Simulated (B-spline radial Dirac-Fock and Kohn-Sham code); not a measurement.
**EELS cross sections of the Xe M4 (3d3/2) edge**

System: atomic xenon, 1s2 2s2 2p6 3s2 3p6 3d10 4s2 4p6 4d10 5s2 5p6. Level of theory: the first Born approximation with generalised oscillator strengths from a Dirac-Hartree-Slater potential (longitudinal and transverse terms; continuum final states only, so no white lines or fine structure); a radial finite-basis atomic code. The edge is taken at 689.0 eV (tabulated value).

Input of the calculation (task.json; shells as n, l, electrons):

```json
{"items": [{
  "Z": 54,
  "q": 0,
  "cfg": [[1, 0, 2], [2, 0, 2], [2, 1, 6], [3, 0, 2], [3, 1, 6], [3, 2, 10], [4, 0, 2], [4, 1, 6], [4, 2, 10], [5, 0, 2], [5, 1, 6]],
  "A": 132,
  "rrms": 4.7859,
  "do": "eels",
  "beams": [[60, 10], [60, 20], [60, 50], [80, 10], [80, 20], [80, 50], [80, 100], [100, 50], [120, 20], [120, 50], [200, 50], [300, 5], [300, 20], [300, 50]],
  "edges": {"M4": 689.0}
}]}
```

Run with: `python xray2_run.py task.json out`

Generalised oscillator strength df/dE of the whole subshell in 10⁻³ per eV, against momentum transfer:

```
q (1/a₀)  20 eV above  150 eV above  200 eV above  250 eV above
  0.0400         22.2          7.57          6.68          5.90
  0.0527         22.2          7.57          6.68          5.90
  0.0695         22.2          7.57          6.68          5.90
  0.0916         22.2          7.57          6.68          5.90
   0.121         22.2          7.57          6.68          5.90
   0.159         22.2          7.57          6.67          5.90
   0.210         22.2          7.56          6.67          5.90
   0.277         22.1          7.56          6.67          5.90
   0.365         22.1          7.54          6.66          5.89
   0.481         21.9          7.52          6.64          5.89
   0.634         21.7          7.48          6.62          5.87
   0.836         21.3          7.41          6.57          5.85
    1.10         20.6          7.29          6.50          5.80
    1.45         19.5          7.08          6.36          5.72
    1.91         17.7          6.74          6.13          5.57
    2.52         15.1          6.16          5.72          5.29
    3.33         11.6          5.26          5.02          4.78
    4.39         7.63          3.99          3.95          3.90
    5.78         4.04          2.52          2.59          2.66
    7.62         1.69          1.24          1.31          1.39
    10.0        0.605         0.480         0.514         0.549
    13.2        0.209         0.170         0.182         0.194
    17.5       0.0648        0.0570        0.0613        0.0657
    23.0       0.0147        0.0147        0.0158        0.0170
    30.3      0.00229       0.00257       0.00276       0.00297
    40.0     0.000256      0.000306      0.000328      0.000351
```

As q goes to zero the values tend to the optical oscillator strength. At 250 eV above the edge the largest value on this grid is at q = 0.0400 per a₀; a free electron at rest would take up the loss of 939 eV at q = 8.31 per a₀, where the Bethe ridge forms once the loss is well above the edge energy.
